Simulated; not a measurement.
Se I, 34 electrons, occupied as [Ar] 3d10 4s2 4p4 (the NIST ground configuration).

Method: Dirac Kohn-Sham, LDA (Slater exchange, Perdew-Zunger correlation), spin-unpolarised, spherical densities, point nucleus; open shells fill j = l - 1/2 first; computed with a radial shooting solver on a logarithmic mesh with Libxc functionals.

Energy parts (hartree):
total: -2426.94389
kinetic: 2484.26809
electron-nucleus: -5863.33055
Hartree: 1036.79325
exchange-correlation: -84.67468

Orbitals (lengths in bohr, moments of r in powers of bohr; <r^-3> diverges for s and p1/2):
orbital  occ.  eigenvalue (hartree)  <r^-3>  small-component weight
1s1/2       2             -458.6103       -                1.51e-02
2s1/2       2             -58.94173       -                2.97e-03
2p1/2       2             -52.92910       -                2.97e-03
2p3/2       4             -51.39751    1176                2.90e-03
3s1/2       2              -7.80865       -                7.05e-04
3p1/2       2              -5.75216       -                6.55e-04
3p3/2       4              -5.53591   167.4                6.37e-04
3d3/2       4              -1.97726   20.43                5.13e-04
3d5/2       6              -1.94432   19.79                5.08e-04
4s1/2       2              -0.64024       -                9.77e-05
4p1/2       2              -0.25271       -                6.22e-05
4p3/2       2              -0.23854   10.96                5.96e-05

The highest occupied level is 4p3/2 at -6.491 eV. For comparison, the ionisation energy in NIST's Atomic Spectra Database is 9.752 eV (measured). In exact Kohn-Sham theory the highest level is minus the ionisation energy, but local and semilocal functionals leave it too shallow, through self-interaction and a potential that decays too fast; potentials with the right tail come closer.

Beside tabulated values, note that spin-unpolarised runs miss the spin-polarisation part of the exchange energy of open shells.

Timing: the run behind this took 0.13 s (wall time) on one thread (processor not recorded).
